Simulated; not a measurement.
Reaction (formal exchange of groups at the Si–N bond): `N[SiH2]OC=O` + CH₃OH → `O=CO[SiH2]CO` + NH₃

Calculated with an electronic-structure code (gas phase, PBE0-D4/def2-TZVP geometries, no zero-point term in ΔE). CCSD(T)/CBS is the MP2 limit (def2-TZVPP, def2-QZVPP) plus CCSD(T) − MP2 in def2-TZVPP, frozen cores. This one scheme is used for every species. Functionals use def2-TZVPP. Each species was taken in one conformer, which may not be the lowest.

`N[SiH2]OC=O`:

Z-matrix (Å, degrees):
```
Si
O 1 1.707
N 1 1.697 2 109.7
H 1 1.476 2 107.3 3 118.0
H 1 1.476 2 107.3 3 -118.0
C 2 1.326 1 118.9 3 180.0
H 3 1.006 1 121.7 2 -76.7
H 3 1.006 1 121.7 2 76.7
O 6 1.199 2 124.7 1 0.0
H 6 1.101 2 111.4 1 -180.0
```

CH₃OH:

Z-matrix (Å, degrees):
```
C
O 1 1.409
H 1 1.097 2 112.4
H 1 1.090 2 107.0 3 -118.5
H 1 1.097 2 112.4 3 123.0
H 2 0.959 1 108.5 3 -61.6
```

`O=CO[SiH2]CO`:

```xyz
12

O    -1.936    1.175   -0.435
C    -1.151    1.492   -1.284
O     0.155    1.264   -1.228
Si    0.819    0.540    0.164
C     0.083   -1.164    0.458
O     0.969   -1.815    1.358
H    -1.427    2.009   -2.214
H     2.255    0.442   -0.174
H     0.605    1.445    1.316
H    -0.007   -1.705   -0.495
H    -0.926   -1.053    0.872
H     0.562   -2.630    1.661
```

NH₃:

Z-matrix (Å, degrees):
```
N
H 1 1.013
H 1 1.013 2 107.1
H 1 1.013 2 107.1 3 -114.5
```

Is it downhill or uphill in electronic energy at CCSD(T)/CBS, and by how much? (Estimate.)

The calculation gave: Uphill: ΔE = +18.0 kcal/mol.

What do these levels give: r2SCAN-D4, ωB97M-V, PBE, r2SCAN, PBE0, MP2/def2-TZVPP, CCSD/def2-TZVPP, CCSD(T)/def2-TZVPP, HF/def2-QZVPP, SCS-MP2/def2-QZVPP, HF/CBS(def2), MP2/CBS(def2)? (Estimate.)

The calculation gave: r2SCAN-D4 18.2, ωB97M-V 18.0, PBE 17.0, r2SCAN 18.4, PBE0 18.0, MP2/def2-TZVPP 18.8, CCSD/def2-TZVPP 18.6, CCSD(T)/def2-TZVPP 18.1, HF/def2-QZVPP 21.7, SCS-MP2/def2-QZVPP 19.2, HF/CBS(def2) 21.7, MP2/CBS(def2) 18.8 kcal/mol.

Largest T1 diagnostic among the species: 0.015.

The D4 term adds −1.0 kcal/mol with B3LYP and −0.6 kcal/mol with PBE0; it sums over pairs of atoms, weighted by their polarisabilities, and B3LYP, whose exchange is more repulsive, gets the larger term. In def2-TZVPP, CCSD(T) changes the Hartree–Fock value by −3.4 kcal/mol (the triples alone add −0.5 kcal/mol) and MP2 changes it by −2.7 kcal/mol.

B3LYP here is the variant with VWN-RPA as its local correlation; programs differ in this.

Wall-clock times of runs on species here (4 to 12 atoms): PBE0-D4/def2-TZVPP single point (4 runs), 0.46 to 3.2 s each on 2 to 4 threads; B97M-V/def2-TZVPP single point (2 runs), 1.2 to 4.3 s each on 2 threads; wB97M-V/def2-TZVPP single point (4 runs), 1.9 to 13 s each on 2 to 4 threads; CCSD(T)/def2-TZVPP single point (4 runs), 1.6 s to 5.6 min each on 2 to 4 threads; PBE0-D4/def2-TZVP vibrational analysis (2 runs), 7.5 to 29 s each on 2 threads; CCSD(T)/def2-QZVPP single point (2 runs), 10 to 87 s each on 2 threads. They ran on various AMD EPYC, Arm Neoverse and Intel Xeon processors (where recorded). Some hosts were shared, so the times are rough. The program was a development build.
